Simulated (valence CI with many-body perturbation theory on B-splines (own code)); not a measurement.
# Hyperfine factors and g values of Fr¹⁴⁺

Calculated by relativistic CI+MBPT: five valence electrons over a frozen Dirac-Fock core [Xe] 4f14, radial functions for each j: 7 s, 7 p, 8 d, 6 f, 4 g, 1 h, with the one-electron correlation potential Σ1, the two-electron term Σ2, the three-electron term Σ3, Breit, model QED; selected CI, second order for the rest, scaled by the run's own slope (own B-spline code, finite nucleus).

No measured spectrum was set against this ion. As an estimate, terms of the open shell hold to 2 to 4 % of their energy, and close levels can change places. Among the levels kept, up to 850 cm⁻¹ of a level comes from second order outside the variational space, and about a tenth of that is noise between levels of different J, which matters for small intervals. Excitations out of the core, of the other parity, are not computed and may begin above about 62.1 eV (a cautious bound); beyond it only levels of the ground parity were kept, without lifetimes.

A/g_I is the dipole constant over the nuclear g factor μ/I (μ in nuclear magnetons, uniformly magnetised nucleus), B/Q the quadrupole constant per barn. Both hold the static response of the core; the bare values leave it out. Large factors of s and p1/2 electrons are usually good to 5 to 10 %; those of open d and f shells near neutrality can be off by tens of per cent, and small factors of p3/2, d and f electrons come from cancelling terms and can be off by a factor of two or in sign, in half-filled shells by more. B is blank for J = 1/2, where it vanishes, and for nearly pure S terms. Energies count from the lowest level.

Levels are named by their leading jj configuration (3d3/2^4 stands for four electrons in 3d with j = 3/2), which in mixed levels can hold well under half, so a name can repeat and another be missing. Letters in brackets count levels of one name in rising energy.

| Level | E (cm⁻¹) | g | A/g_I (MHz) | A/g_I bare | B/Q (MHz/b) | B/Q bare |
| --- | --- | --- | --- | --- | --- | --- |
| (5d3/2^4 5d5/2) J=5/2 | 0 | 1.508 | -379 | 1870 | 3730 | 3170 |
| (5d3/2^3 5d5/2^2) J=5/2 [a] | 32639 | 1.280 | 647 | 1660 | 2900 | 2530 |
| (5d3/2^3 5d5/2^2) J=7/2 [a] | 50556 | 1.157 | 2400 | 3050 | 6360 | 5680 |
| (5d3/2^3 5d5/2^2) J=3/2 [a] | 52295 | 1.231 | 2570 | 3740 | 4980 | 4450 |
| (5d3/2^3 5d5/2^2) J=11/2 | 54507 | 1.137 | 3190 | 3910 | -573 | -679 |
| (5d3/2^3 5d5/2^2) J=9/2 | 59223 | 1.153 | 2760 | 3480 | 5800 | 5140 |
| (5d3/2^3 5d5/2^2) J=5/2 [b] | 61640 | 1.139 | 2880 | 3540 | 667 | 662 |
| (5d3/2^3 5d5/2^2) J=1/2 | 64626 | 1.796 | -4630 | -1630 |  |  |
| (5d3/2^3 5d5/2^2) J=7/2 [b] | 70768 | 1.103 | 3620 | 4220 | -6010 | -5360 |
| (5d3/2^2 5d5/2^3) J=5/2 [a] | 83617 | 1.240 | 891 | 1700 | 222 | 169 |
| (5d3/2^3 5d5/2^2) J=3/2 [b] | 87768 | 0.783 | 7390 | 6860 | -5440 | -4870 |
| (5d3/2^2 5d5/2^3) J=7/2 [a] | 92453 | 1.219 | 1770 | 2670 | -978 | -882 |
| (5d3/2^2 5d5/2^3) J=11/2 | 95304 | 1.076 | 3520 | 3920 | 186 | 167 |
| (5d3/2^2 5d5/2^3) J=9/2 [a] | 97914 | 1.149 | 2690 | 3350 | -1060 | -959 |
| (5d3/2^2 5d5/2^3) J=1/2 [a] | 99978 | 0.626 | 10500 | 9730 |  |  |
| (5d3/2^2 5d5/2^3) J=3/2 [a] | 103890 | 1.200 | 2370 | 3290 | 213 | 161 |
| (5d3/2^2 5d5/2^3) J=13/2 | 104000 | 1.076 | 3730 | 4170 | -9.08 | -3.02 |
| (5d3/2^2 5d5/2^3) J=5/2 [b] | 106060 | 1.014 | 4360 | 4550 | -1250 | -1060 |
| (5d3/2^2 5d5/2^3) J=9/2 [b] | 115450 | 1.111 | 3220 | 3770 | 434 | 401 |
| (5d3/2^2 5d5/2^3) J=7/2 [b] | 117590 | 0.993 | 4900 | 5090 | -284 | -216 |
| (5d3/2^2 5d5/2^3) J=5/2 [c] | 119190 | 1.042 | 4050 | 4340 | 1170 | 997 |
| (5d3/2^2 5d5/2^3) J=3/2 [b] | 123270 | 0.831 | 6760 | 6370 | 592 | 564 |
| (5d3/2^2 5d5/2^3) J=1/2 [b] | 128500 | 1.837 | -5110 | -1930 |  |  |
| (5d3/2^2 5d5/2^3) J=7/2 [c] | 129240 | 1.055 | 4180 | 4600 | 610 | 528 |
| (5d3/2^2 5d5/2^3) J=9/2 [c] | 140180 | 1.105 | 3290 | 3820 | 3530 | 3260 |
| (5d3/2 5d5/2^4) J=5/2 [a] | 141670 | 1.247 | 994 | 1880 | -2940 | -2600 |
| (5d3/2 5d5/2^4) J=7/2 [a] | 153940 | 1.195 | 2080 | 2890 | -7860 | -7050 |
| (5d3/2 5d5/2^4) J=3/2 [a] | 158340 | 0.945 | 4330 | 4050 | -4810 | -4320 |
| (5d3/2 5d5/2^4) J=11/2 | 158470 | 1.071 | 3660 | 4060 | 388 | 527 |
| (5d3/2^2 5d5/2^3) J=5/2 [d] | 162350 | 1.137 | 2540 | 3100 | 3160 | 2920 |
| (5d3/2^2 5d5/2^3) J=3/2 [c] | 162610 | 1.189 | 2570 | 3480 | -3340 | -2990 |
| (5d3/2 5d5/2^4) J=9/2 | 168670 | 1.113 | 3080 | 3600 | -8670 | -7780 |
| (5d3/2 5d5/2^4) J=5/2 [b] | 174680 | 1.113 | 3030 | 3540 | 212 | 198 |
| (5d3/2 5d5/2^4) J=7/2 [b] | 178160 | 0.987 | 4600 | 4670 | 8170 | 7320 |
| (5d3/2 5d5/2^4) J=1/2 | 191390 | 1.073 | -149 | -701 |  |  |
| (5d3/2 5d5/2^4) J=3/2 [b] | 212600 | 0.879 | 6840 | 6760 | 7820 | 7040 |
| (5d5/2^5) J=5/2 | 219120 | 1.158 | 2240 | 2850 | -7930 | -7070 |
| (5d3/2^4 6s) J=1/2 | 522300 | 2.453 | 196000 | 185000 |  |  |
| (5d3/2^3 5d5/2 6s) J=3/2 [a] | 555350 | 1.773 | 59300 | 56500 | 2270 | 1990 |
| (5d3/2^3 5d5/2 6s) J=1/2 | 566690 | 1.109 | -54400 | -50100 |  |  |

Cost: the calculation behind this needed 50 min of wall time on one thread of Arm Neoverse N1. The host was shared, so the time is rough.
